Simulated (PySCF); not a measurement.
# Fm⁶³⁺ (fermium, charge +63) across methods

[Kr] 4d1, 2D determinant. Calculation: PySCF 2.14, in an uncontracted even-tempered set (18 s from 10 bohr⁻², ratio 2.5; 14 p from 13 bohr⁻², ratio 2.5; 8 d from 13 bohr⁻², ratio 2.5; 4 f from 53 bohr⁻², ratio 2.7; 3 g from 80 bohr⁻², ratio 2.7); scalar relativity by spin-free X2C-1e.

| method | E (hartree) | mean ε 4p α (eV) | mean ε 4p β (eV) | mean ε 4d α (eV) | Σ⟨r²⟩ (bohr²) | ⟨S²⟩ |
| --- | --- | --- | --- | --- | --- | --- |
| r2SCAN | -31402.93 | -4602.4 | -4597.0 | -4153.9 | 1.108 | 0.750 |
| PBE | -31404.19 | -4597.9 | -4593.3 | -4152.9 | 1.107 | 0.750 |
| UHF | -31397.30985 | -4644.9 | -4634.5 | -4192.1 | 1.108 | 0.750 |
| LDA | -31383.52 | -4597.3 | -4593.1 | -4151.6 | 1.108 | 0.750 |

Q: Estimate the same row for PBE0.

A: E (hartree) = -31403.00; mean ε 4p α (eV) = -4610.1; mean ε 4p β (eV) = -4604.2; mean ε 4d α (eV) = -4163.1; Σ⟨r²⟩ (bohr²) = 1.107; ⟨S²⟩ = 0.750.

Spin-orbit coupling, absent here, splits the open shell strongly.
